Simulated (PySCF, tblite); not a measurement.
C4H10N2Si.
Geometry (GFN2-xTB, Å), atoms numbered from 1 in this order:
```xyz
17
C4H10N2Si angstrom
C     -1.6359   -0.9204   -0.7241
C     -1.0261   -0.6329    0.6507
N     -0.7274    0.7578    0.9307
C      0.2752    1.3790    0.0800
Si     2.0066    0.6110    0.3284
C      2.1070   -0.9489   -0.7006
N      2.1541   -1.8995   -1.3392
H     -1.9085   -1.9697   -0.7933
H     -2.5304   -0.3177   -0.8777
H     -0.9254   -0.7050   -1.5189
H     -0.0991   -1.2047    0.7601
H     -1.7193   -0.9650    1.4297
H     -1.5879    1.2975    0.8919
H      0.3282    2.4307    0.3754
H      0.0021    1.3723   -0.9882
H      2.2480    0.2309    1.7184
H      3.0320    1.4966   -0.2332
```

Computed, not measured: PBE0/def2-SVPD in PySCF (dipole) on a GFN2-xTB geometry, gas phase.

Take the most abundant isotopes and a rigid rotor. The values belong to one conformer with, in the numbering `[CH3:1][CH2:2][NH:3][CH2:4][SiH2:5][C:6]#[N:7]`, C1–C2–N3–C4 -63°, C2–N3–C4–Si5 -66°, N3–C4–Si5–C6 82°.

(1) What are A, B and C (GHz)?

(2) Classify the top.

(3) What does the inertial defect say?

(4) Which types of transition are allowed, and where do some lines up to J = 2 fall?

## Answers

(1) Ia = 195.67, Ib = 307.54, Ic = 450.15 u·Å²; 505379 MHz·u·Å²/I gives 2583, 1643 and 1123 MHz, that is A = 2.5828, B = 1.6433, C = 1.1227 GHz.

(2) An asymmetric top; Ray's κ = -0.287.

(3) Not planar: Δ = Ic − Ia − Ib = -53.07 u·Å². For a rigid frame Δ = −2 Σ m c², so Σ m c² = 26.53 u·Å² lies off the ab plane: 12.06 from hydrogen and 14.47 from heavier atoms. The atom farthest from that plane is 1.62 Å away.

(4) The dipole components are |μa| = 2.22 D, |μb| = 2.90 D, |μc| = 0.72 D. The squared components, which scale the intensities, stand as 0.59 : 1.00 : 0.06 (a : b : c). Some lines, for components of 0.1 D or more:

| type | branch | J(Ka,Kc) | MHz | lower level (cm⁻¹) |
| --- | --- | --- | --- | --- |
| a | Q | 1(1,0) ← 1(1,1) | 521 | 0.124 |
| c | Q | 2(1,2) ← 2(0,2) | 583 | 0.271 |
| c | Q | 1(1,1) ← 1(0,1) | 939 | 0.092 |
| b | Q | 1(1,0) ← 1(0,1) | 1460 | 0.092 |
| a | Q | 2(1,1) ← 2(1,2) | 1562 | 0.291 |
| c | Q | 2(2,1) ← 2(1,1) | 2818 | 0.343 |
| b | Q | 2(2,0) ← 2(1,1) | 2982 | 0.343 |
| b | R | 1(1,1) ← 0(0,0) | 3705 | 0.000 |
| c | R | 1(1,0) ← 0(0,0) | 4226 | 0.000 |
| b | Q | 2(2,1) ← 2(1,2) | 4380 | 0.291 |
| b | R | 2(0,2) ← 1(1,1) | 4429 | 0.124 |
| a | R | 2(1,2) ← 1(1,1) | 5011 | 0.124 |
| a | R | 2(0,2) ← 1(0,1) | 5368 | 0.092 |
| b | R | 2(1,2) ← 1(0,1) | 5951 | 0.092 |
| a | R | 2(1,1) ← 1(1,0) | 6053 | 0.141 |
| c | R | 2(1,1) ← 1(0,1) | 7513 | 0.092 |
| b | R | 2(2,1) ← 1(1,0) | 8871 | 0.141 |
| c | R | 2(2,1) ← 1(1,1) | 9392 | 0.124 |
| b | R | 2(2,0) ← 1(1,1) | 9555 | 0.124 |

Its GFN2-xTB frequencies are all real (lowest 45 cm⁻¹). These are rigid-rotor constants of the computed structure; measured ground-state constants (B0) also hold zero-point vibration. A rigid rotor knows nothing of inversion at nitrogen or internal rotation, which can split or shift real lines. Quadrupole hyperfine structure (14N) is left out.

Wall times with 17 atoms in the input: TDDFT PBE0/def2-SVPD in PySCF, 2.6 min on one thread of Intel Xeon at 2.5 GHz. Each time covers all that its run computed. The hosts were shared with other jobs, which can slow a run.
